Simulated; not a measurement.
Reactions of `CC[Se]C`.

Gas-phase electronic energies from the program, PBE0-D4/def2-TZVP geometries. CCSD(T)/CBS is the MP2 limit (def2-TZVPP, def2-QZVPP) plus CCSD(T) − MP2 in def2-TZVPP, frozen cores. This one scheme is used for every species. Functionals use def2-TZVPP. Elements past krypton have def2 core potentials. For As, Hf, Sb, Se outer-core shells are correlated without core-valence functions, which leaves a few kJ/mol of doubt a bond. Scalar relativity is left out up to krypton. Each species was taken in one conformer, which may not be the lowest.

```csv
reaction,CCSD(T)/CBS(def2) (kJ/mol)
`CC[Se]C` + `[SiH3][SbH2]` → `[CH3][SbH][SiH3]` + `CC[SeH]`,?
`CC[Se]C` + H₂ → `C[SeH]` + `CC`,-55
`CC[Se]C` + `C#CCO` → `C#CCOCC` + `C[SeH]`,31
`CC[Se]C` + `[AsH3]` → `C[Se][AsH2]` + `CC`,-71
`CC[Se]C` + `[CH3][SbH2]` → `C[CH2][SbH2]` + `CC[SeH]`,?
`CC[Se]C` + `C[O][Hf]([F])([Cl])[S]C` → `C[O][Hf]([F])([Cl])[Se]C` + `CCSC`,-5
`CC[Se]C` + `CB(N)O` → `COB(C)N` + `C[Se]C`,58
`CC[Se]C` + BH₃ → `B[Se]CC` + CH₄,-157
`CC[Se]C` + `C=C` → `C=C[Se]CC` + CH₄,-21
`CC[Se]C` + `CBF` → `C[Se]B(C)F` + `CC`,?
```

Problem. Fill in the missing values. (Estimate.)

Solution. Computed: `CC[Se]C` + `[SiH3][SbH2]` → `[CH3][SbH][SiH3]` + `CC[SeH]`: -19.9 kJ/mol; `CC[Se]C` + `[CH3][SbH2]` → `C[CH2][SbH2]` + `CC[SeH]`: +4.3 kJ/mol; `CC[Se]C` + `CBF` → `C[Se]B(C)F` + `CC`: -108.8 kJ/mol.

Largest T1 diagnostic: 0.015, for `C[O][Hf]([F])([Cl])[S]C`.

Wall times of runs on species here (2 to 14 atoms): PBE0-D4/def2-TZVPP single point (26 runs), 0.05 to 12 s each on 2 to 4 threads, plus one NVIDIA H100 GPU for 3 of the runs; PBE0-D4/def2-TZVP vibrational analysis (22 runs), 0.15 s to 5.4 min each on 2 to 4 threads, plus one NVIDIA H100 GPU for one of the runs. They ran on various AMD EPYC, Arm Neoverse and Intel Xeon processors (where recorded). Some hosts and some GPUs were shared, and the program was a development build.
